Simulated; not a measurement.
The numbers below are computed, except where a source is named.
Sc+, 20 electrons, occupied as [Ar] 3d1 4s0.75 5s0.25 (fractional occupations, a model configuration).

Level of theory: non-relativistic Kohn-Sham, LDA (Slater exchange, Perdew-Zunger correlation), spin-polarised, spherical densities, point nucleus; open shells are filled with parallel spins first (a radial shooting solver on a logarithmic mesh with Libxc functionals).

Energy parts (eV):
total: -20636.181
kinetic: 20605.673
electron-nucleus: -48748.150
Hartree: 8505.616
exchange-correlation: -999.319

Orbitals (lengths in bohr, moments of r in powers of bohr; <r^-3> diverges for s and p1/2):
orbital,occ.,eigenvalue (eV),<r^-3>
1s up,1,-4366.998,-
1s down,1,-4366.968,-
2s up,1,-476.3632,-
2s down,1,-476.0784,-
2p up,3,-395.6258,218.0
2p down,3,-395.3985,218.1
3s up,1,-62.5027,-
3s down,1,-61.6555,-
3p up,3,-41.9442,24.46
3p down,3,-41.0803,24.50
3d up,1,-11.6670,1.541
3d down,0,-10.6660,1.576
4s up,0.75,-10.9027,-
4s down,0,-9.6634,-
4p up,0,-7.3273,2.156
4p down,0,-6.2607,1.895
4d up,0,-3.2544,0.1351
4d down,0,-2.7840,0.09240
4f up,0,-1.6522,0.002372
4f down,0,-1.4416,0.001627
5s up,0.25,-3.7924,-
5s down,0,-3.4032,-
6s up,0,-1.6409,-
6s down,0,-1.5157,-

The highest occupied level is 5s up at -3.792 eV. The configuration is held as typed, so some empty levels lie below it. The electron density at the nucleus is 6152 e/bohr^3.

The run behind this took 0.12 s of wall time on one thread (processor not recorded).
